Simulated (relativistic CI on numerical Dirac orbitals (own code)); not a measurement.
# No95+: computed level list

Calculated at this level of theory: Dirac-Coulomb-Breit CI, KLI orbitals optimised for each configuration, model QED (radiative potential, 1s self-energy scaled to tabulated hydrogen-like ionisation energies), unscaled Slater integrals (own radial code, finite nucleus).

Configuration list (outside the closed core 1s2): 2s²2p³, 2s2p⁴, 2p⁵, 2s²2p²3s, 2s²2p²3p, 2s²2p²3d, 2p⁴3s, 2p⁴3p, 2p⁴3d, 2s2p³3s, 2s2p³3p, 2s2p³3d, 2s²2p²4s, 2s²2p²4p, 2s²2p²4d, 2s²2p²4f, 2s²2p3s², 2s²2p3s3p, 2s²2p3s3d, 2s²2p²5s, 2s²2p3p², 2s²2p²5p, 2s²2p²5d, 2s²2p²5f, 2s²2p²5g, 2s²2p3p3d, 2s2p³4s, 2s2p²3s², 2s²2p3d², 2s2p³4p, 2s2p³4d, 2s2p³4f, 2s2p²3s3p, 2s2p²3s3d, 2s2p²3p², 2s2p²3p3d. Levels of other configurations are missing.

The lowest level is 2s²2p³ ²P°3/2, with 50 % of that term; Hund's rules for 2s²2p³ give ⁴S° with J = 3/2, of which the calculation keeps J, while another term leads.

```csv
No.,Configuration,Term,J,E (eV),%,Next component (%),Lifetime (s),jj configuration (%)
1,2s²2p³,²P°,3/2,0.0,50,28 ²D°,,2p3/2 (100)
2,2s²2p³,⁴S°,3/2,6680.7,56,44 ²D°,4.08e-13,2p1/2 2p3/2^2 (100)
3,2s²2p³,²D°,5/2,6698.0,100,,2.15e-12,2p1/2 2p3/2^2 (100)
4,2s²2p³,²P°,1/2,6793.6,100,,7.67e-13,2p1/2 2p3/2^2 (100)
5,2s2p⁴,⁴P,5/2,7276.6,68,32 ²D,1.06e-14,2s 2p3/2^2 (100)
6,2s2p⁴,²S,1/2,7450.5,66,23 ⁴P,3.20e-15,2s 2p3/2^2 (100)
7,2s2p⁴,²P,3/2,7452.7,54,34 ²D,1.65e-15,2s 2p3/2^2 (100)
8,2s²2p³,²P°,3/2,13510.6,50,28 ²D°,1.43e-13,2p3/2^3 (99)
9,2s2p⁴,⁴P,3/2,14017.3,87,9 ²D,3.30e-15,2s 2p1/2 2p3/2^3 (100)
10,2s2p⁴,²D,5/2,14058.6,68,32 ⁴P,3.34e-15,2s 2p1/2 2p3/2^3 (100)
11,2s2p⁴,²P,1/2,14184.6,66,34 ⁴P,1.38e-15,2s 2p1/2 2p3/2^3 (100)
12,2s2p⁴,²D,3/2,14184.8,58,42 ²P,1.40e-15,2s 2p1/2 2p3/2^3 (100)
13,2p⁵,²P°,3/2,14843.4,99,,1.12e-15,2p3/2^3 (99)
14,2s²2p²3s,⁴P,1/2,16269.0,45,33 ²S,7.66e-16,2p1/2^2 3s (100)
15,2s²2p²3p,²P°,1/2,16449.3,48,37 ⁴D°,5.08e-14,2p1/2^2 3p1/2 (100)
16,2s²2p²3p,²P°,3/2,18436.0,36,19 ⁴D°,1.70e-14,2p1/2^2 3p3/2 (100)
17,2s²2p²3d,²D,3/2,18562.3,44,31 ⁴F,1.00e-15,2p1/2^2 3d3/2 (100)
18,2s²2p²3d,²D,5/2,19004.4,38,18 ⁴D,1.78e-16,2p1/2^2 3d5/2 (100)
19,2s2p⁴,⁴P,1/2,20928.8,43,34 ²S,1.62e-15,2s 2p3/2^4 (100)
20,2p⁵,²P°,1/2,21588.6,100,,8.28e-16,2p1/2 2p3/2^4 (100)
21,2s²2p²3s,⁴P,3/2,22991.0,88,9 ²P,1.30e-15,2p1/2 2p3/2 3s (100)
22,2s²2p²3s,²D,5/2,23005.6,66,34 ⁴P,1.15e-15,2p1/2 2p3/2 3s (100)
23,2s²2p²3s,²P,1/2,23006.8,67,33 ⁴P,5.75e-16,2p1/2 2p3/2 3s (100)
24,2s²2p²3s,²D,3/2,23018.7,64,35 ²P,6.04e-16,2p1/2 2p3/2 3s (100)
25,2s²2p²3p,⁴P°,1/2,23164.8,50,28 ⁴D°,7.19e-14,2p1/2 2p3/2 3p1/2 (100)
26,2s²2p²3p,⁴D°,3/2,23168.9,53,24 ²D°,6.44e-14,2p1/2 2p3/2 3p1/2 (100)
27,2s²2p²3p,²F°,5/2,23177.0,51,30 ²D°,5.62e-14,2p1/2 2p3/2 3p1/2 (100)
28,2s²2p²3p,²P°,3/2,23268.2,43,24 ²D°,3.32e-14,2p1/2 2p3/2 3p1/2 (99)
29,2s2p³3s,⁴P°,5/2,23527.0,50,23 ⁶S°,1.52e-15,2s 2p3/2 3s (100)
30,2s2p³3s,²P°,3/2,23577.5,35,23 ⁴S°,6.47e-16,2s 2p3/2 3s (99)
```

Energies count from the lowest computed level; ° marks odd parity; lifetimes are radiative, by E1, M1, E2, M2 decay to levels of this space only. Filled j subshells are mostly left out of the jj labels.

The mean weight of the leading LS term, summed over parents, in these 30 levels is 61 %, and that of the leading jj configuration (from the same eigenvectors) 100 %, so jj coupling describes them better and the LS labels are nominal.

At this charge energies of transitions that change n are usually good to better than 1 %, and those within a shell (Δn = 0) to a few per cent.

LS names give the leading component of a level, which can be under half, so a name can repeat, a term be missing and a line seem to break the LS rules.

Cost: the run behind this needed 3 s (wall time) on one thread (processor not recorded).
